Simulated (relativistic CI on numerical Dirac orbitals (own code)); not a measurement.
# Sensitivity of the levels of No LXI to α and to the nuclear radius

Computed by Dirac-Coulomb-Breit CI, separate exchange-only KLI orbitals for each configuration, derivatives by finite differences, unscaled Slater integrals, QED left out (own radial code, finite nucleus).

CI space (outside the closed core [Ar] 3d10): 4s2 4p6 4d6, 4s2 4p6 4d5 4f, 4s2 4p4 4d8, 4s 4p6 4d7, 4p6 4d8, 4s2 4p6 4d5 5s, 4s2 4p6 4d4 5s2, 4s 4p6 4d6 5s. Levels of other configurations are missing.

With x = (α/α₀)² − 1 an excitation energy changes as ω = ω₀ + qx; K = 2q/ω₀ is the relative enhancement. Terms are leading LS components, so labels can repeat. The field-shift factor is F = δν/δ⟨r²⟩ for the transition from the lowest level.

Lowest level 4s2 4p6 4d6 3F_4.

| Level | ω₀ (cm⁻¹) | q (cm⁻¹) | K | F (GHz/fm²) |
| --- | --- | --- | --- | --- |
| 4s2 4p6 4d6 3P_2 | 38014 | 5081 | 0.267 | -3.95 |
| 4s2 4p6 4d6 3P_0 | 136597 | 16950 | 0.248 | 4.03 |
| 4s2 4p6 4d6 5D_3 | 739332 | 814800 | 2.2 | 113 |
| 4s2 4p6 4d6 5D_4 | 743629 | 807900 | 2.17 | 115 |
| 4s2 4p6 4d6 5D_1 | 762359 | 816600 | 2.14 | 113 |
| 4s2 4p6 4d6 3G_5 | 788844 | 805100 | 2.04 | 116 |
| 4s2 4p6 4d6 3H_6 | 792771 | 802300 | 2.02 | 118 |
| 4s2 4p6 4d6 3F_2 | 819197 | 812000 | 1.98 | 110 |
| 4s2 4p6 4d6 3D_3 | 829945 | 811400 | 1.96 | 115 |
| 4s2 4p6 4d6 3P_0 | 868629 | 809800 | 1.86 | 114 |
| 4s2 4p6 4d6 3P_1 | 899907 | 818900 | 1.82 | 115 |
| 4s2 4p6 4d6 1G_4 | 903658 | 814000 | 1.8 | 118 |
| 4s2 4p6 4d6 1D_2 | 908343 | 822200 | 1.81 | 116 |
| 4s2 4p6 4d6 3F_3 | 908690 | 812100 | 1.79 | 116 |
| 4s2 4p6 4d6 5D_2 | 1504386 | 1.627e+06 | 2.16 | 225 |
| 4s2 4p6 4d6 5D_0 | 1515498 | 1.624e+06 | 2.14 | 229 |
| 4s2 4p6 4d6 3H_4 | 1537684 | 1.619e+06 | 2.11 | 228 |
| 4s2 4p6 4d6 5D_3 | 1548988 | 1.62e+06 | 2.09 | 227 |
| 4s2 4p6 4d6 3H_5 | 1564054 | 1.618e+06 | 2.07 | 231 |
| 4s2 4p6 4d6 1I_6 | 1584691 | 1.613e+06 | 2.04 | 233 |
| 4s2 4p6 4d6 3F_3 | 1595940 | 1.624e+06 | 2.04 | 229 |
| 4s2 4p6 4d6 3D_1 | 1596948 | 1.62e+06 | 2.03 | 225 |
| 4s2 4p6 4d6 1G_4 | 1615787 | 1.616e+06 | 2 | 230 |

At this charge energies of transitions that change n are usually good to better than 1 %, and those within a shell (Δn = 0) to a few per cent.
